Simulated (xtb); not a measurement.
H3AlO3, singlet, geometry from GFN2-xTB (such geometries of metal compounds can be far from the true shape). Base run: GFN2-xTB (xtb 6.7.1).

Here is a job for xtb.
```
$ xtb mol.xyz --gfn 2 --chrg 0 --uhf 0 --json

# file mol.xyz
7

Al    -0.00000000    -0.00000000    -0.00000000
O     -1.08597176    -1.25217867     0.07815260
H     -1.93325027    -1.43797965    -0.30182312
O     -0.33424217     1.33110871    -0.93264447
H      0.10698534     2.14443421    -1.13414960
O      1.42021393    -0.07893003     0.85449188
H      1.82626493    -0.70645456     1.43597272
```

Each row names what was changed in the base input (with any setting that the change needs).

```csv
change,ΔE vs base (eV),SCF cycles
base,0.00,12
charge = 1; multiplicity = 4,22.81,23
charge = 2; multiplicity = 1,39.01,17
charge = 0; multiplicity = 5,17.96,24
charge = -1; multiplicity = 2,-2.97,11
charge = 0; multiplicity = 3,6.31,16
charge = 1; multiplicity = 2,15.94,15
```

All states are at the same geometry, so the differences are vertical. In GFN-xTB differences between charges lack an empirical shift and aren't ionisation energies, and spin states lack spin polarisation.
